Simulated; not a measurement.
Ideal-gas functions of `O[Si](O)(O)[S]` radical at 500 K and 1 bar, from a frequency run at PBE0-D4/def2-TZVP.

Molar mass 111.17 g/mol, point group C1 (symmetry number 1), electronic degeneracy 2, moments of inertia 125.176, 205.009, 214.393 u Å². Harmonic wavenumbers (cm⁻¹, unscaled): 102, 181, 206, 257, 305, 320, 334, 344, 531, 803, 820, 835, 861, 980, 995, 3907, 3917, 3929.

Use S(trans) = R[1.5 ln M + 2.5 ln T − 1.1517]; rotational temperatures θ = 24.2544 K / I; S(rot) = R[ln(√π/σ · √(T³/θAθBθC)) + 1.5]; for each mode x = 1.438777 ν̃/T, S = R[x/(eˣ − 1) − ln(1 − e⁻ˣ)] and H = RT x/(eˣ − 1); 1 cm⁻¹ = 0.0119627 kJ/mol; R = 8.31446 J/(mol·K).

Task: By hand: the entropy, in J/(mol·K).

Result: Translation 178.4. Rotation: θ = 0.1938, 0.1183, 0.1131 K, giving 119.5. Vibration, mode by mode: 18.54, 13.83, 12.78, 11.01, 9.66, 9.29, 8.96, 8.73, 5.55, 2.98, 2.87, 2.78, 2.62, 2.00, 1.93, 0.00, 0.00, 0.00, in all 113.5. Electronic 5.8. Sum 417.2 J/(mol·K).

Task: By hand: H − E and G − E in kJ/mol, counted from the electronic energy.

Result: Zero-point energy ½ × 19627 × 0.0119627 = 117.4; thermal vibration 29.9; translation, rotation and pV give 4 RT = 16.6. H − E = 163.9 kJ/mol, and G − E = 163.9 − 500 × 417.2/1000 = -44.7 kJ/mol.

Vibration gives 27 % of the entropy, 18.5 J/(mol·K) of it from the mode under 150 cm⁻¹: soft modes count most, and the harmonic formula is weakest for them. The sum counts one conformer and one mirror image; others add a mixing term.

Wall-clock times of runs on this molecule (8 atoms): PBE0-D4/def2-TZVP vibrational analysis, 2.2 min; PBE0-D4/def2-TZVP relaxation, 2.3 min. They ran on 4 threads of Arm Neoverse V2. The hosts were shared with other jobs. The program was a development build.
